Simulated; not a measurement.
Reactions of CH3BClN, SMILES `BN=CCl`.

Calculated with an electronic-structure code (gas phase, PBE0-D4/def2-TZVP geometries, no zero-point term in ΔE). CBS: MP2 limit from def2 TZ/QZ plus the TZ coupled-cluster correction, frozen cores. This one scheme is used for every species. Double bonds are as drawn, so ΔE can hold a change between cis and trans. DFT in def2-TZVPP. B3LYP here is the variant with VWN-RPA as its local correlation; programs differ in this. For Ge outer-core shells are correlated without core-valence functions, which leaves a few kJ/mol of doubt a bond. Scalar relativity is left out up to krypton. One conformer a species, not always the lowest.

```csv
reaction,CCSD(T)/CBS(def2) (kJ/mol)
`B/N=C\Cl` + `C/C=N/C` → `B/C=N/C` + `C/N=C/Cl`,?
`B/N=C\Cl` + `[SiH3]S` → `BS[SiH3]` + `N=CCl`,23
`B/N=C\Cl` + `C[CH2][GeH2][SiH3]` → `B[CH2][GeH2][SiH3]` + `C/N=C/Cl`,104
`B/N=C\Cl` + `CNCN` → `BN(C)CN` + `N=CCl`,-40
`B/N=C\Cl` + H₂ → BH₃ + `N=CCl`,104
`B/N=C\Cl` + `BSC` → `BSB` + `C/N=C/Cl`,62
`B/N=C\Cl` + `C#C[SiH2]O` → `BO[SiH2]C#C` + `N=CCl`,-19
`B/N=C\Cl` + `O[SiH2]S` → `BO[SiH2]S` + `N=CCl`,-17
`B/N=C\Cl` + `CCO` → `BOCC` + `N=CCl`,?
`B/N=C\Cl` + CH₃SH → `BN=CSC` + HCl,?
```

Q: Fill in the missing values. (An estimate is asked.)

A: The calculation gave: `B/N=C\Cl` + `C/C=N/C` → `B/C=N/C` + `C/N=C/Cl`: +152.9 kJ/mol; `B/N=C\Cl` + `CCO` → `BOCC` + `N=CCl`: -34.9 kJ/mol; `B/N=C\Cl` + CH₃SH → `BN=CSC` + HCl: -40.6 kJ/mol.

Largest T1 diagnostic: 0.015, for `BN=CSC`.

Wall-clock times of runs on species here (2 to 14 atoms): PBE0-D4/def2-TZVPP single point (24 runs), 0.05 to 4.7 s each on 2 to 4 threads, plus one NVIDIA H100 GPU for one of the runs; PBE0-D4/def2-TZVP vibrational analysis (20 runs), 0.15 s to 2.9 min each on 2 to 4 threads. They ran on various AMD EPYC, Arm Neoverse and Intel Xeon processors (where recorded). Some hosts and some GPUs were shared with other jobs. The program was a development build.
